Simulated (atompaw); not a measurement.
# PBE PAW (atompaw) dataset for Mo (Z = 42), scalar-relativistic all-electron reference.

The input file (atompaw 4.2.0.5):

```
Mo 42
GGA-PBE scalarrelativistic loggrid 1500 logderivrange -5 5 251
5 5 4 0 0 0
5 0 0.75
5 1 0.25
4 2 5
0 0 0
c
c
c
c
v
c
c
v
v
c
v
2
2.40 2.20 2.05 1.55
y
0.95
n
n
y
1.5
n
custom rrkj gramschmidtortho besselshape
3 0 troulliermartins
2.40
2.40
2.05
2.40
2.40
2.05
PWSCFOUT
UPFDX 0.0125d0 UPFXMIN -7.d0 UPFZMESH 42.d0
END
```

Command:

```bash
atompaw < Mo.input > Mo.log
```

Output (summary file):

```
[... start of the log left out ...]
   Valence                  :     -323.87000729735138

 PAW parameters:
       lmax =            2
         rc =    2.4039461888973026
        irc =         1092
   rc_shape =    2.2060448327166613
    rc_vloc =    2.0595189634594719
    rc_core =    1.5510944778033888
   Vloc: Norm-conserving Troullier-Martins with l= 3;e=   0.0000E+00
   Projector type: RRKJ pseudization + Gram-Schmidt ortho.
   Bessel compensation charge shape zeroed at   2.2060E+00

 Number of basis functions     6
 No.   n  nodes  l      Energy         Cp coeff         Occ
  1    5    4    0   -0.3184781E+00  0.1000000E+01  0.7500000E+00
  2  999    5    0    0.9500000E+00  0.2866873E-01  0.0000000E+00
  3    4    2    1   -0.2855476E+01  0.1000000E+01  0.6000000E+01
  4    5    3    1   -0.9156786E-01 -0.5880445E+00  0.2500000E+00
  5    4    1    2   -0.3009907E+00  0.1000000E+01  0.5000000E+01
  6  999    2    2    0.1500000E+01 -0.2229146E+02  0.0000000E+00

 Eigenvalues of overlap operator (in the basis of projectors):
    1       -7.71126078E-01
    2        9.34294468E-02
    3        3.71970999E+00
    4        1.45203705E+01
    5        1.93133578E+01
    6        8.07403509E+03

The overlap operator has at least one negative eigenvalue!
It might be not positive definite...
Program is stopping.
This probably means that your projectors are too similar
or that your PAW basis is incomplete.
Advice: try to change your input parameters (f.i. : reference energies).
```

The run stopped because the overlap operator built from these waves and projectors is not positive definite.

The run took about 6.8 s on one core of a shared server CPU.
